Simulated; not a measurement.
One change: `C[Si](Cl)(Cl)c1ccccc1` becomes `[Cu][c]1ccccc1`.

PBE0-D4/def2-TZVP geometries, multiplicity 1. Each molecule was computed in one conformer, which needn't be the lowest.

Scalar relativity is left out up to krypton.

```json
{"property": "LUMO energy (ωB97M-V/def2-TZVPP) / eV", "`C[Si](Cl)(Cl)c1ccccc1`": "0.95"}
{"property": "LUMO energy (B3LYP/def2-TZVPP) / eV", "`C[Si](Cl)(Cl)c1ccccc1`": "-1.19"}
{"property": "HOMO energy (ωB97M-V/def2-TZVPP) / eV", "`C[Si](Cl)(Cl)c1ccccc1`": "-9.68"}
{"property": "LUMO energy (PBE0/def2-TZVPP) / eV", "`C[Si](Cl)(Cl)c1ccccc1`": "-1.03"}
{"property": "LUMO energy (PBE/def2-TZVPP) / eV", "`C[Si](Cl)(Cl)c1ccccc1`": "-1.89"}
{"property": "size of the dipole moment (PBE/def2-TZVPP) / D", "`C[Si](Cl)(Cl)c1ccccc1`": "2.48"}
```

Problem. What does the change do to each property? (Estimate.)

Solution. Computed: 
| property | `[Cu][c]1ccccc1` | shift |
| --- | --- | --- |
| LUMO energy (ωB97M-V/def2-TZVPP) / eV | -0.50 | -1.45 |
| LUMO energy (B3LYP/def2-TZVPP) / eV | -2.33 | -1.14 |
| HOMO energy (ωB97M-V/def2-TZVPP) / eV | -8.69 | 0.99 |
| LUMO energy (PBE0/def2-TZVPP) / eV | -1.99 | -0.96 |
| LUMO energy (PBE/def2-TZVPP) / eV | -2.87 | -0.98 |
| size of the dipole moment (PBE/def2-TZVPP) / D | 1.70 | -0.78 |

With PBE0 the HOMO rises by 1.20 eV and the LUMO falls by 0.96 eV, so the gap narrows by about 2.16 eV. PBE moves the HOMO by 1.32 eV and ωB97M-V by 0.99 eV. Dipoles are sizes alone; their direction can turn.

B3LYP here is the variant with VWN-RPA as its local correlation; programs differ in this.

Positive LUMOs are unbound, so they and the gaps depend on the basis.

Wall-clock times of runs on species here (12 to 18 atoms): PBE0-D4/def2-TZVPP single point (2 runs), 6 to 11 s each on one NVIDIA H100 GPU, with 2 to 6 threads; PBE0-D4/def2-TZVP vibrational analysis, 3.6 min on one NVIDIA H100 GPU, with 2 threads. The processor was AMD EPYC 7R13 (where recorded). Some hosts and some GPUs were shared, and the program was a development build.
